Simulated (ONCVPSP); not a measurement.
## LDA (Perdew-Zunger) ONCV dataset for cerium, scalar-relativistic all-electron reference.

ONCVPSP 4.0.1 input, shortened (lines: element, Z, core and valence counts, functional; n l f; lmax; l rc ep ncon nbas qcut; lloc lpopt rc5 dvloc0; l nproj debl; icmod fcfact rcfact), LDA (Perdew-Zunger), scalar-relativistic:

```
  Ce 58.00   10    5        3      upf
    1    0    2.00
    2    0    2.00
    2    1    6.00
    3    0    2.00
    3    1    6.00
    3    2   10.00
    4    0    2.00
    4    1    6.00
    4    2   10.00
    5    0    2.00
    4    3    1.00
    5    1    6.00
    5    2    1.00
    6    0    1.50
    6    1    0.50
    3
    0    2.85    0.00    4    8    1.80
    1    2.65    0.00    3    7    5.60
    2    2.80    0.00    4    8    3.60
    3    1.25    0.00    4    8   15.20
    4    5    0.85   -1.00
    0    1    0.60
    1    2    0.70
    2    3    3.70
    3    1    1.90
    3    5.25    1.55
```

All-electron outer shells of the reference configuration (LDA (Perdew-Zunger), scalar-relativistic, ld1.x):

| shell | level (eV) | outermost node (bohr) | outermost maximum (bohr) |
| --- | --- | --- | --- |
| 4d | -111.02 | 0.31 | 0.66 |
| 5s | -41.30 | 0.75 | 1.37 |
| 5p | -23.87 | 0.81 | 1.53 |
| 4f | -6.19 | – | 0.71 |
| 6s | -4.22 | 1.81 | 3.68 |
| 5d | -3.65 | 0.92 | 2.18 |
| 6p | -1.69 | 2.15 | 4.84 |

Task: Does the generator finish with these settings?

Result: No. ONCVPSP 4.0.1 stopped with "optimize: ERROR ps0norm > uunorm, code will stop": the continuity conditions at rc already need more norm inside rc than the all-electron wave has, so norm conservation cannot be met. It happened in the s channel.

Time and hardware: the ONCVPSP run behind this lasted 0.75 s of wall time on one thread (processor not recorded).
